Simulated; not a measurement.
Born–Oppenheimer molecular dynamics of Cl$_{2}$GeH$_{6}$OSi (11 atoms, charge 0, multiplicity 1). It starts at the highest image of a converged band. Of that band: Neighbouring images differ by up to 1.5 eV, so the band resolves the path poorly. A vibrational analysis at the climbing image gives one clearly imaginary mode, 1184i cm⁻¹: a first-order saddle point.

Theory: RKS PBE/def2-SVP.

| Property | Result |
| --- | --- |
| ensemble | NVE (velocity Verlet) |
| time step | 0.5 fs |
| steps asked | 200 |
| starting velocities drawn for | 100 K |
| seed | 8985 |

First frame:

```xyz
11
Properties=species:S:1:pos:R:3
Ge 0.164 -0.111 -0.065
H 0.936 0.263 1.547
Cl 1.811 0.894 -1.076
H -1.097 0.730 0.238
Cl -0.560 -1.409 -1.733
O 0.444 -1.718 1.036
Si 0.262 -3.431 0.875
H 1.145 -3.941 -0.221
H 0.706 -3.972 2.202
H -1.177 -3.762 0.628
H 0.856 -0.817 1.675
```

Question: What does the run give?

Answer: All steps were run.

| Item | Value |
| --- | --- |
| steps done | 200 |
| time covered | 100 fs |
| mean temperature over the second half | 812 K |
| spread of the potential energy over the second half | 15.9 meV per atom |
| mean potential energy of the second half above the start | -75.3 meV per atom |

The conserved energy stayed within 0.039 meV per atom of its start (net change 0.012 meV per atom), so the integration is sound. The kinetic energy rose, since the run started high on the potential surface and went downhill. It ends in pieces (Cl2GeH2 + H4OSi), so much of that is their flight and rotation, not heat. A run of 0.1 ps of so small a system gives no equilibrium averages. The orbitals stay closed-shell, which can raise the energy where a bond breaks towards radicals; this wasn't checked here.

Question: What happens to the structure?

Answer: Between its relaxed ends the band would form Ge1–O6, H2–H11 and break Ge1–H2, O6–H11. These pairs go: Ge1–O6 1.97 → 3.31 Å, H2–H11 1.09 → 2.82 Å, Ge1–H2 1.83 → 1.60 Å, O6–H11 1.18 → 0.96 Å. In the last frame they stand as before the step (other bonds may differ from the relaxed reactants and products). It ends as Cl2GeH2 + H4OSi. Pairs count as bonded within 1.25 times the sum of covalent radii (0.12 Å more for H–H). This is one draw of velocities; another would differ in detail.

Question: How do temperature and energy run in time?

Answer: 
| time (fs) | T (K) | potential energy less start (eV) | conserved less start (meV/atom) |
| --- | --- | --- | --- |
| 0 | 100 | 0.000 | 0.00 |
| 5 | 61 | 0.046 | 0.01 |
| 10 | 52 | 0.056 | 0.02 |
| 15 | 143 | -0.050 | 0.00 |
| 20 | 256 | -0.182 | -0.01 |
| 25 | 301 | -0.234 | -0.03 |
| 30 | 274 | -0.203 | -0.01 |
| 35 | 377 | -0.323 | -0.01 |
| 40 | 489 | -0.453 | -0.01 |
| 45 | 483 | -0.445 | 0.01 |
| 50 | 507 | -0.474 | 0.01 |
| 55 | 618 | -0.602 | 0.01 |
| 60 | 695 | -0.693 | -0.01 |
| 65 | 668 | -0.661 | -0.01 |
| 70 | 721 | -0.722 | 0.01 |
| 75 | 903 | -0.934 | -0.04 |
| 80 | 940 | -0.977 | -0.03 |
| 85 | 886 | -0.914 | 0.02 |
| 90 | 956 | -0.996 | -0.01 |
| 95 | 992 | -1.038 | 0.00 |
| 100 | 979 | -1.022 | 0.01 |

Time of the run: 3.3 min on 4 threads of Intel(R) Xeon(R) Platinum 8488C (Sapphire Rapids), with other jobs on the host, peak memory 0.21 GiB.
